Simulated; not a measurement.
Final energies of stibine in kcal/mol relative to the state "singlet", each level at its own relaxed geometry (unnamed code in def2-TZVP with def2 ECPs; correlated levels with the program's default frozen cores; open shells unrestricted; singlets unrestricted at r2SCANh, unrestricted at CAM-B3LYP, restricted at MP2, restricted at CCSD(T)). A star marks a level that ends at another structure (bonds, symmetry or shape) than CCSD(T). Multiplicity 5 is not shown (unconverged, doubtful, dissociated or too high). A few starts can't show that the lowest structure is among them.

The multiplicity alone is fixed; the levels may sit in different spatial states of the open shells.

CCSD(T) started from a stationary point reached with r2SCANh/def2-TZVP with def2 ECPs; MP2 started from a stationary point reached with r2SCANh/def2-TZVP with def2 ECPs, and so inherits that basin.

The structure taken as zero, at frozen-core CCSD(T)/def2-TZVP with def2 ECPs:

```xyz
4

Sb     0.0142    -0.0041     0.7144
H     -0.9100    -1.0775    -0.2264
H     -0.4860     1.3248    -0.2211
H      1.3820    -0.2433    -0.2670
```
Charge 0, spin multiplicity 1.

Some of these ends are very flat (a mode under 20 cm⁻¹), so their symmetry is not resolved and earns no star.

```csv
state,ends at CCSD(T) as,r2SCANh,CAM-B3LYP,MP2,CCSD(T)
singlet,bonds of the start (C3v),0.0,0.0,0.0,0.0
triplet,bonds of the start (C2v),58.7,70.0*,66.7,[?]
```

Estimate the withheld CCSD(T) energies.


- triplet, CCSD(T): 65.2

* triplet, CAM-B3LYP: separated H2Sb + H (closest contact H···H 4.9 Å) (C1).

Frozen orbitals beyond the core potentials: 4. Spin–orbit coupling is left out, which matters for heavy atoms.
